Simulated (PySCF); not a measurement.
## Computed structure and properties of La(CN)3

System: La(CN)3 (singlet); start: template (D3h). Method: PySCF 2.14.0, RKS PBE0, La lcecp-1-SVP with ECP46, C def2-SVP, N def2-SVP; non-relativistic Hamiltonian with scalar-relativistic core potentials where named; density fitting; no spin-orbit coupling.

Input of the relaxation:

```python
mol = gto.M(atom='''
La    -0.00000     0.00000     0.00000
C      2.54600     0.00000    -0.00000
N      3.71603     0.00000    -0.00000
C     -1.27300     2.20490     0.00000
N     -1.85801     3.21817     0.00000
C     -1.27300    -2.20490    -0.00000
N     -1.85801    -3.21818    -0.00000''',
    basis={'La': 'lcecp-1-SVP', 'C': 'def2-SVP', 'N': 'def2-SVP'},
    ecp={'La': 'lcecp-1-SVP'},
    charge=0, spin=0)
mf = dft.RKS(mol, xc='PBE0')
mf.grids.atom_grid = (50, 194)  # f atoms: unpruned, at least (60, 302)
mf = mf.density_fit()  # fitting sets: La AutoAux, C def2-universal-JKFIT, N def2-universal-JKFIT
mf.conv_tol = 1e-08; mf.max_cycle = 55
mf.kernel(dm0)  # dm0: converged density of the start geometry
# quasi-Newton relaxation in Cartesian coordinates to a largest gradient under 0.00045 Eh/bohr, steps kept in the point group
```

Run from Python with OMP_NUM_THREADS=2; the lines above give its settings. Where DIIS fails, smearing, a level shift and second-order steps follow.
It took 25 s on 2 threads of Intel(R) Xeon(R) 6975P-C (Granite Rapids), on a shared host, from the converged density of the start.

Course of the relaxation:

| step | energy above end (eV) | largest force component within the symmetry (eV/Å) |
| --- | --- | --- |
| 0 | 0.0648 | 0.365 |
| 1 | 0.0222 | 0.526 |
| 2 | 0.0056 | 0.649 |
| 3 | 0.0001 | 0.092 |
| 4 | 0.0000 | 0.009 |
| 5 | 0.0000 | 0.000 |

Relaxed geometry (D3h):

```xyz
7

La    0.0000    0.0000    0.0000
C     2.4799    0.0000    0.0000
N     3.6471    0.0000    0.0000
C    -1.2400    2.1477    0.0000
N    -1.8235    3.1585    0.0000
C    -1.2400   -2.1477    0.0000
N    -1.8235   -3.1585    0.0000
```

```tsv
contact	Å
La1–C2 (CN)	2.480
La1–C4 (CN)	2.480
La1–C6 (CN)	2.480
```

On the finer grid (75, 302):

```json
{
 "HOMO": "-9.56 eV",
 "LUMO": "-3.64 eV",
 "Dipole about the centre of mass": "0.00 D",
 "Set of Mulliken populations of La1 outside the core potential": "s 2.17, p 6.18, d 1.11, f 0.05",
 "D3(BJ) dispersion energy (not in the energies)": "-0.160 eV"
}
```

```csv
atom,Mulliken (e),Löwdin (e),spin (e)
La1,1.49,1.00,0.00
C2,-0.39,-0.31,0.00
N3,-0.11,-0.03,0.00
C4,-0.39,-0.31,0.00
N5,-0.11,-0.03,0.00
C6,-0.39,-0.31,0.00
N7,-0.11,-0.03,0.00
```

The large-core potential holds the 4f shell empty.

On the grid (50, 194), as all that follows. Harmonic modes: 1 unstable but soft, so probably a saddle point, though modes this soft are near the noise (counted below −25 cm⁻¹); lowest -33 cm⁻¹ (negative: unstable), highest 2278 cm⁻¹, zero-point energy 0.547 eV.

Taking off one CN (charge -1, singlet; the rest: singlet) in vacuum, both parts rigid, costs 8.40 eV; the small basis without counterpoise inflates it. Most of it is the attraction of opposite charges; other ways to part are cheaper, and one spin state was tried for the rest.

Rigid scan of CN along the line from its metal:

```json
{"distance to C2 (Å)": "2.18", "energy (eV)": "0.606"}
{"distance to C2 (Å)": "2.28", "energy (eV)": "0.239"}
{"distance to C2 (Å)": "2.38", "energy (eV)": "0.053"}
{"distance to C2 (Å)": "2.48", "energy (eV)": "0.000"}
{"distance to C2 (Å)": "2.58", "energy (eV)": "0.043"}
{"distance to C2 (Å)": "2.68", "energy (eV)": "0.153"}
{"distance to C2 (Å)": "2.88", "energy (eV)": "0.501"}
{"distance to C2 (Å)": "3.18", "energy (eV)": "1.158"}
{"distance to C2 (Å)": "3.58", "energy (eV)": "2.035"}
{"distance to C2 (Å)": "4.08", "energy (eV)": "2.954"}
```

One start shape was tried, so this needn't be the lowest isomer.
